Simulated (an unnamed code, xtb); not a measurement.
C5H3NO2: 5 structures ranked

5 gas-phase structures of C5H3NO2, from a drawn sample of its isomers (lower ones may exist). Each was relaxed with GFN2-xTB; where two conformers were screened, the lower at r2SCAN-D4/def2-SVP//GFN2-xTB is listed:

A. `O=C=Cc1ncco1`, a singlet
B. `N#CC1=CCC(=O)O1`, a singlet
C. `N#C[C@@H]1C=COC1=O`, a singlet
D. `N#CC1=CCOC1=O`, a singlet
E. `N#CC1=COC(=O)C1`, a singlet

Task: Which do you expect lowest at r2SCAN-D4/def2-SVP//GFN2-xTB, and how would the others follow?

Result: Calculated order at r2SCAN-D4/def2-SVP//GFN2-xTB: E (0.0), D (0.8), B (4.7), A (8.5), C (10.3) kcal/mol. Less than 1 kcal/mol parts E and D, so the order within that pair means little.

Energies above the lowest of each column, in kcal/mol; the last columns are at r2SCAN-D4/def2-SVP geometries:

| structure | GFN2-xTB | HF/STO-3G | r2SCAN-D4/def2-SVP//GFN2-xTB | r2SCAN-D4/def2-SVP | CCSD(T)/def2-SVP + ΔMP2/def2-TZVPP |
| --- | --- | --- | --- | --- | --- |
| E | 6.9 | 0.0 | 0.0 | 0.0 | 0.0 |
| D | 11.8 | 4.4 | 0.8 | 1.2 | 0.0 |
| B | 10.3 | 3.7 | 4.7 | 4.7 | 3.7 |
| A | 0.0 | 28.8 | 8.5 | 8.4 | 15.8 |
| C | 12.3 | 8.9 | 10.3 | 9.9 | 6.6 |

CCSD(T)/def2-SVP + ΔMP2/def2-TZVPP puts D lowest, with E within 1 kcal/mol; GFN2-xTB picks A. CCSD(T)/def2-SVP + ΔMP2/def2-TZVPP orders those it was run on as D (0.0), E (0.0), B (3.7), C (6.6), A (15.8) kcal/mol. Less than 1 kcal/mol parts D and E, so the order within that pair means little. Flexible structures stand in one conformer each, not always the lowest. ΔMP2 is the change of the MP2 energy from the smaller to the larger basis.

Over these structures GFN2-xTB departs from r2SCAN-D4/def2-SVP//GFN2-xTB by 5.3 kcal/mol on average once a common shift is removed. The r2SCAN-D4/def2-SVP//GFN2-xTB energy: about 2.5 s on a shared host (unnamed code).

Hardware used for the timed runs behind this: 2 threads of Intel Xeon at 2.7 GHz. The machines were shared, and the unnamed code was a development build.
